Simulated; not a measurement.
ZnMe(CCH) (C₃H₄Zn). Total charge 0; singlet. Geometry B3LYP-D4/def2-SVP, basis def2-TZVP.

Cartesian coordinates in Å:
```
Zn 0.000 0.010 -0.032
C -0.001 0.574 -1.888
H 0.895 1.171 -2.121
H -0.886 1.191 -2.113
H -0.014 -0.295 -2.566
C 0.002 -0.543 1.784
C 0.002 -0.898 2.953
H 0.003 -1.210 3.982
```

```tsv
run	HOMO (eV)	LUMO (eV)
A	-10.21	1.26
B	-7.82	-0.55
C	-10.36	1.97
D	-6.65	-1.36
E	-9.18	0.28
F	-6.86	-1.09
```

Task: The runs used CAM-B3LYP, HF, PBE, PBE0, r2SCAN, ωB97X-V. Estimate which is which.

Result: A ωB97X-V (range-separated); B PBE0 (25 % exact exchange); C HF (100 % exact exchange); D PBE (0 % exact exchange); E CAM-B3LYP (range-separated); F r2SCAN (0 % exact exchange). Exact exchange lowers occupied and raises empty levels; among semilocal functionals meta-GGAs tend to open the gap a little, and such runs are hard to tell apart. The gap grows from 5.29 eV (PBE) to 12.33 eV (HF).

Timing: 6 timed runs behind this (inputs of 8 atoms) took 3.8 to 10 s of wall time each (median 5.3 s), on 4 threads of Intel Xeon at 2.5 GHz. Among them: wB97X-V/def2-TZVP single point, 10 s. The hosts were shared, so the times are rough. The program was a development build.
